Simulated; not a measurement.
All-electron atom: Fr2+ in [Xe] 4f14 5d8 6s2 6p5 6d2 (not the ground configuration).

Method: Dirac Kohn-Sham, PBE, spin-unpolarised, spherical densities, point nucleus; open shells fill j = l - 1/2 first; computed with a radial shooting solver on a logarithmic mesh with Libxc functionals.

Energy parts (hartree):
part                       energy
total                 -24323.0003
kinetic                29026.4766
electron-nucleus      -62031.3320
Hartree                 9113.3007
exchange-correlation    -431.4456

Orbitals (lengths in bohr, moments of r in powers of bohr; <r^-3> diverges for s and p1/2; r(90%) holds 90 % of the orbital's charge):
| orbital | occ. | eigenvalue (hartree) | <r^-3> | <r^4> | <1/r> | r(90%) | small-component weight |
|---|---|---|---|---|---|---|---|
| 1s1/2 | 2 | -3720.809 | - | 2.618e-07 | 111.6 | 0.0272 | 1.12e-01 |
| 2s1/2 | 2 | -681.0834 | - | 0.00003655 | 27.89 | 0.0968 | 2.61e-02 |
| 2p1/2 | 2 | -655.4195 | - | 0.00002126 | 27.80 | 0.0843 | 2.62e-02 |
| 2p3/2 | 4 | -548.4714 | 28870 | 0.00003694 | 21.36 | 0.0970 | 2.26e-02 |
| 3s1/2 | 2 | -168.9792 | - | 0.001308 | 10.19 | 0.236 | 8.88e-03 |
| 3p1/2 | 2 | -157.3744 | - | 0.001122 | 10.09 | 0.227 | 8.83e-03 |
| 3p3/2 | 4 | -133.1031 | 6991 | 0.001681 | 8.398 | 0.251 | 7.78e-03 |
| 3d3/2 | 4 | -114.4220 | 1236 | 0.001081 | 8.301 | 0.226 | 7.67e-03 |
| 3d5/2 | 6 | -109.3665 | 980.8 | 0.001217 | 7.941 | 0.233 | 7.40e-03 |
| 4s1/2 | 2 | -41.87958 | - | 0.02749 | 4.351 | 0.501 | 3.14e-03 |
| 4p1/2 | 2 | -36.75101 | - | 0.02848 | 4.238 | 0.507 | 3.04e-03 |
| 4p3/2 | 4 | -30.60824 | 1783 | 0.04149 | 3.655 | 0.557 | 2.64e-03 |
| 4d3/2 | 4 | -22.35247 | 291.3 | 0.04543 | 3.468 | 0.572 | 2.43e-03 |
| 4d5/2 | 6 | -21.20966 | 225.3 | 0.05059 | 3.342 | 0.587 | 2.33e-03 |
| 4f5/2 | 6 | -10.41641 | 53.02 | 0.06192 | 3.046 | 0.617 | 1.99e-03 |
| 4f7/2 | 8 | -10.13574 | 49.95 | 0.06537 | 2.999 | 0.625 | 1.94e-03 |
| 5s1/2 | 2 | -9.37458 | - | 0.5457 | 1.887 | 1.06 | 9.46e-04 |
| 5p1/2 | 2 | -7.47996 | - | 0.6798 | 1.774 | 1.12 | 8.58e-04 |
| 5p3/2 | 4 | -6.13357 | 389.7 | 0.9969 | 1.565 | 1.23 | 7.30e-04 |
| 5d3/2 | 4 | -3.37067 | 50.66 | 1.874 | 1.338 | 1.44 | 5.56e-04 |
| 5d5/2 | 4 | -3.17510 | 38.78 | 2.106 | 1.294 | 1.49 | 5.29e-04 |
| 6s1/2 | 2 | -1.91624 | - | 13.16 | 0.8006 | 2.34 | 2.30e-04 |
| 6p1/2 | 2 | -1.38037 | - | 21.37 | 0.7077 | 2.65 | 1.83e-04 |
| 6p3/2 | 3 | -1.15091 | 65.17 | 32.63 | 0.6264 | 2.94 | 1.50e-04 |
| 6d3/2 | 2 | -0.53125 | 5.353 | 138.3 | 0.4417 | 4.25 | 7.63e-05 |
| 6d5/2 | 0 | -0.51077 | 4.065 | 156.2 | 0.4273 | 4.38 | 7.19e-05 |

The highest occupied level is 6d3/2 at -14.456 eV. Summed over all electrons, <r^2> = 67.94 bohr^2, which gives a Langevin (diamagnetic) susceptibility term of -53.8 x 10^-6 cm^3/mol. The density falls to 0.001 e/bohr^3 at r = 4.41 bohr.

Cost: the run behind this took 0.2 s (wall time) on one thread (processor not recorded).
